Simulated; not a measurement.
The numbers below are computed, except where a source is named.
All-electron atom: Sr4+ in [Ar] 3d9.5 4s2 4p4.5 (fractional occupations, a model configuration). Level of theory: Dirac Kohn-Sham, PBEsol, spin-unpolarised, spherical densities, finite nucleus; open shells fill j = l - 1/2 first; Fermi nuclear charge, rms radius 4.224 fm (a radial shooting solver on a logarithmic mesh with Libxc functionals).

X-ray form factor f0, the Fourier transform of the density (f0(0) = 34):

sin(theta)/lambda (1/angstrom),f0 (electrons)
0.05,33.650
0.1,32.657
0.15,31.170
0.2,29.385
0.25,27.495
0.3,25.647
0.4,22.380
0.5,19.740
0.6,17.533
0.8,13.795
1,10.807
1.25,8.260
1.5,6.788
2,5.327

Cost: the calculation behind this took 0.13 s on one thread (processor not recorded).
